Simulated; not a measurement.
All-electron atom: the arsenic ion As17+ in [Ne] 3s2 3p4. Method: scalar-relativistic Kohn-Sham, PBE, spin-polarised, spherical densities, finite nucleus; open shells are filled with parallel spins first; Fermi nuclear charge, rms radius 4.0968 fm; computed with a radial shooting solver on a logarithmic mesh with Libxc functionals.

Radial electron density D(r) = 4 pi r^2 rho(r):

r (bohr)  D(r) (e/bohr)  spin D(r)
0.00463           5.594  0.0000852
0.005793          8.002   0.000340
0.007247          11.23   0.000983
0.008995          15.22    0.00243
0.01125           20.26    0.00580
0.01408           26.01     0.0132
0.01761           31.90     0.0290
0.02204           37.02     0.0612
0.02757           40.24      0.124
0.03421           40.69      0.233
0.0428            38.42      0.424
0.05355           34.93      0.714
0.067             33.15       1.09
0.08382           35.60       1.47
0.104             41.52       1.64
0.1301            46.65       1.39
0.1628            44.55      0.682
0.2037            33.72     0.0287
0.2548            20.74      0.359
0.3163            14.37       2.04
0.3957            14.89       4.20
0.495             15.08       4.82
0.6193            10.25       3.32
0.7748            4.131       1.34
0.9616           0.9714      0.317
1.203            0.1066     0.0353
1.505          0.004834    0.00163

D(r) has 3 maxima, at r = 0.0318, 0.139, 0.450 bohr, and minima at 0.0670, 0.340 bohr, inside which lie 2.09, 10.46 electrons.

Time and hardware: the run behind this needed 0.14 s of wall time on one thread (processor not recorded).
